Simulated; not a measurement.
The structure below was handed to an optimiser as a first guess. C2H6N (intended: SMILES CC[NH]), torsions set: C1-C2-N3-H9 = 180 deg, H4-C1-C2-N3 = 180 deg.

```xyz
9

C     -0.9972     0.3157    -0.0157
C      0.3782    -0.3326    -0.1116
N      1.3581     0.4438     0.4992
H     -1.7469    -0.3056    -0.4980
H     -0.9812     1.2910    -0.4917
H     -1.2634     0.4542     1.0275
H      0.3460    -1.3493     0.3315
H      0.6291    -0.5255    -1.1752
H      2.2772     0.0083     0.4339
```
Charge 0, spin multiplicity 2.

### Question
Describe the outcome of relaxing it with PBE0-D3(BJ)/def2-TZVP, unrestricted.

### Answer
After 6 energy evaluations the energy has fallen by 3.53 kJ/mol and the intended bonds are there. The end point (Cs): minimum. The set torsions now read -180, -180°.

Final geometry:
```xyz
9

C     -0.9969     0.3102    -0.0175
C      0.3721    -0.3298    -0.1109
N      1.3820     0.4662     0.5164
H     -1.7558    -0.3096    -0.5005
H     -0.9932     1.2898    -0.4995
H     -1.2806     0.4522     1.0271
H      0.3592    -1.3363     0.3422
H      0.6433    -0.5086    -1.1659
H      2.2697    -0.0340     0.4085
```

At the end point <S²> = 0.75. Bonds are judged by distance (1.2 times the sum of covalent radii, 1.32 for bridging hydrogen, 1.5 where pieces are held stiffly; atoms across a flat four-ring of two O, N, S or halogen bridges, and doubly bridged s-block atoms, are not joined).
